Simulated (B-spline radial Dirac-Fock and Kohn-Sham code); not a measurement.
# Electron momentum distribution of Fr⁸³⁺: Compton profiles

System: francium as Fr⁸³⁺, configuration 1s2 2s2.

Input file task.json (cfg lists n, l and occupation; rrms is the nuclear radius in fm):

```json
{"items": [{
  "Z": 87,
  "q": 83,
  "cfg": [[1, 0, 2], [2, 0, 2]],
  "A": 223,
  "rrms": 5.6951,
  "do": ["scatter"],
  "s": [0.0, 0.07, 0.08, 0.1, 0.12, 0.15, 0.18, 0.22, 0.26, 0.32, 0.39, 0.47, 0.57, 0.7, 0.84, 1.03, 1.24, 1.51, 1.83, 2.23, 2.7, 3.28, 3.98],
  "pz": [0, 0.1, 0.2, 0.3, 0.4, 0.5, 0.6, 0.8, 1.0, 1.2, 1.4, 1.6, 1.8, 2.0, 2.5, 3.0, 4.0, 5.0, 7.0, 10.0, 15.0, 20.0, 30.0, 40.0, 60.0, 100.0],
  "hv_scatter": [1000, 2000, 8047.8, 10000, 20000, 30000, 200000, 1000000]
}]}
```

Launch: `python xray_run.py task.json out`

These are calculated numbers from a radial finite-basis atomic code; the model is the impulse approximation on relativistic Hartree-Fock (Dirac-Fock) wave functions, averaged over the configuration. pz is in atomic units of momentum; subshell profiles are per electron, for a selection of subshells; open shells are spread over both j values by their weights.

```tsv
pz	J total	J 1s1/2	J 2s1/2
0	0.07108	0.00805	0.0275
1	0.07090	0.00804	0.0274
1.2	0.07082	0.00804	0.0274
1.4	0.07073	0.00804	0.0273
1.6	0.07063	0.00804	0.0273
1.8	0.07051	0.00804	0.0272
2	0.07037	0.00804	0.0271
2.5	0.06998	0.00803	0.0270
3	0.06950	0.00802	0.0267
4	0.06830	0.00801	0.0261
5	0.06679	0.00798	0.0254
7	0.06300	0.00792	0.0236
10	0.05587	0.00780	0.0201
15	0.04263	0.00751	0.0138
20	0.03091	0.00713	0.00833
30	0.01707	0.00618	0.00236
40	0.01203	0.00514	0.000877
60	0.007949	0.00326	0.000714
100	0.002988	0.00118	0.000316
```

J(0) = 0.07108. The 2s1/2 subshell gives the largest part, 77 %.

Mean momentum ⟨p⟩ by subshell (a.u.): 1s1/2 101, 2s1/2 37.6.
